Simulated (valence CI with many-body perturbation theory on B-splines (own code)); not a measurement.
## Forbidden lines of Md68+

Level of theory: configuration interaction combined with many-body perturbation theory (CI+MBPT): five valence electrons over a frozen Dirac-Fock core [Ar] 3d10, a basis of 9 s, 9 p, 8 d, 6 f, 3 g, 1 h functions for each j, with the one-electron correlation potential Σ1, the two-electron term Σ2, the three-electron term Σ3, Breit, model QED; selected CI, second order for the rest (own B-spline code, finite nucleus).

No measured spectrum was set against this ion. As an estimate, large intervals hold to a few tenths of a per cent, small ones and those within an open d or f shell to about a per cent. Among the levels kept, up to 540 cm⁻¹ of a level comes from second order outside the variational space, and about a tenth of that is noise between levels of different J, which matters for small intervals.

Lines 1 to 16 of 16 in falling wavelength, among levels below 1173.4 eV, chosen from the decays that carry over 1 % of a level's rate. Wavelengths and rates use the calculated energies. Electric multipoles are in the length gauge, E1 and E2 with the static RPA response of the core. Weak lines are less certain than strong ones. Lines between different terms over intervals too small for the method are left out, as are lines whose strength nearly cancels.

Levels are named by their leading jj configuration (3d3/2^4 stands for four electrons in 3d with j = 3/2), which in mixed levels can hold well under half, so a name can repeat and another be missing. Letters in brackets count levels of one name in rising energy.

| λ vac (Å) | Upper | Lower | Type | A (s⁻¹) | Branch % |
| --- | --- | --- | --- | --- | --- |
| 121.5 | (4s^2 4p1/2 4p3/2 4d5/2) J=9/2 | (4s^2 4p1/2 4p3/2 4d3/2) J=7/2 | M1 | 6.13e+06 | 3.0 |
| 25.00 | (4s^2 4p1/2 4p3/2 4d5/2) J=7/2 [a] | (4s^2 4p1/2^2 4d5/2) J=5/2 | M1 | 6.71e+08 | 18.8 |
| 24.54 | (4s^2 4p1/2 4p3/2 4d5/2) J=9/2 | (4s^2 4p1/2^2 4d5/2) J=5/2 | E2 | 9.95e+07 | 48.6 |
| 24.33 | (4s^2 4p1/2 4p3/2 4d3/2) J=1/2 [a] | (4s^2 4p1/2^2 4d3/2) J=3/2 | M1 | 7.35e+08 | 1.8 |
| 24.31 | (4s^2 4p1/2 4p3/2^2) J=3/2 | (4s^2 4p1/2^2 4p3/2) J=3/2 | M1 | 1.16e+09 | 95.2 |
| 24.31 | (4s^2 4p1/2 4p3/2^2) J=3/2 | (4s^2 4p1/2^2 4p3/2) J=3/2 | E2 | 5.50e+07 | 4.5 |
| 24.25 | (4s^2 4p3/2^3) J=3/2 | (4s^2 4p1/2 4p3/2^2) J=1/2 | M1 | 2.88e+08 | 2.7 |
| 23.99 | (4s^2 4p1/2 4p3/2 4d3/2) J=7/2 | (4s^2 4p1/2^2 4d3/2) J=3/2 | E2 | 1.16e+08 | 1.2 |
| 23.94 | (4s^2 4p1/2 4p3/2^2) J=5/2 | (4s^2 4p1/2^2 4p3/2) J=3/2 | E2 | 1.96e+08 | 48.4 |
| 23.94 | (4s^2 4p1/2 4p3/2^2) J=5/2 | (4s^2 4p1/2^2 4p3/2) J=3/2 | M1 | 1.95e+08 | 48.0 |
| 23.74 | (4s^2 4p3/2^3) J=3/2 | (4s^2 4p1/2 4p3/2^2) J=5/2 | E2 | 3.13e+08 | 2.9 |
| 23.74 | (4s^2 4p3/2^3) J=3/2 | (4s^2 4p1/2 4p3/2^2) J=5/2 | M1 | 3.05e+08 | 2.9 |
| 23.44 | (4s^2 4p1/2 4p3/2^2) J=1/2 | (4s^2 4p1/2^2 4p3/2) J=3/2 | M1 | 6.21e+08 | 79.9 |
| 23.44 | (4s^2 4p1/2 4p3/2^2) J=1/2 | (4s^2 4p1/2^2 4p3/2) J=3/2 | E2 | 1.56e+08 | 20.1 |
| 23.39 | (4s^2 4p3/2^3) J=3/2 | (4s^2 4p1/2 4p3/2^2) J=3/2 | M1 | 1.23e+09 | 11.6 |
| 13.07 | (4s 4p1/2^2 4p3/2 4d3/2) J=7/2 | (4s^2 4p1/2^2 4p3/2) J=3/2 | E2 | 2.13e+09 | 1.5 |

Time and hardware: the calculation behind this took 3.8 min of wall time on one thread of Intel Xeon Platinum 8488C (Sapphire Rapids). The host was shared, so the time is rough.
